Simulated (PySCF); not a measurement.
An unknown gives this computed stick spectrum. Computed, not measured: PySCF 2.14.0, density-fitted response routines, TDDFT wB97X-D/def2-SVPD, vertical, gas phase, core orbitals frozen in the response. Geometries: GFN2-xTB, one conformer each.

```tsv
state	ν̃ (cm⁻¹)	f	main configurations (H = HOMO, L = LUMO)
S1	55010	0.032	H→L (82%)
S2	58870	0.019	H-1→L (50%), H→L+1 (23%), H→L+2 (10%)
S3	59910	0.079	H-1→L (39%), H→L+1 (26%), H→L+2 (14%)
S4	61750	0.015	H→L+3 (60%), H→L+1 (28%)
S5	64020	0.0069	H-1→L+1 (57%), H-1→L+2 (17%), H-1→L+3 (9%)
S6	65260	0.0071	H-1→L+3 (61%), H-1→L+1 (23%)
S7	66590	0.0090	H-2→L (43%), H→L+2 (18%)
S8	67250	0.072	H→L+2 (43%), H-2→L (15%), H→L+3 (12%)
```

**Question.** Which candidate is it? All have the formula C4H9FSi.
A. `C[Si@H]1C[C@H](F)C1`
B. `C[C@@H]1[SiH2]C[C@H]1F`
C. `[C@@H]1([SiH2]C[C@H]1C)F`

**Answer.** C. Its S1, at 6.82 eV, is the lowest among the candidates; the nearest of the others has S1 at 7.21 eV. S1 is HOMO→LUMO (82%). Löwdin shares by element: HOMO carbon 38% or more, fluorine 20%, silicon 19% (atoms not listed hold the other 22%); LUMO silicon 37%, hydrogen 23% or more, carbon 11% or more (atoms not listed hold the other 29%). At the same level the other candidates give, for their lowest levels:
- `C[C@@H]1[SiH2]C[C@H]1F`: 7.21 eV (f 0.061); 7.50 eV (f 0.033); 7.65 eV (f 0.037); 8.01 eV (f 0.026); 8.16 eV (f 0.007); T1 6.39 eV; HOMO -9.74, LUMO 1.79 eV
- `C[Si@H]1C[C@H](F)C1`: 7.70 eV (f 0.010); 7.82 eV (f 0.118); 7.90 eV (f 0.011); 8.10 eV (f 0.043); 8.15 eV (f 0.029); T1 6.99 eV; HOMO -9.90, LUMO 2.16 eV
Triplets come from the Tamm–Dancoff approximation.

Cost: 3 timed runs behind this (TDDFT wB97X-D/def2-SVPD; inputs of 15 atoms) needed 39 to 60 s of wall time each, on one thread of various Arm Neoverse and Intel Xeon processors. The hosts were shared with other jobs.
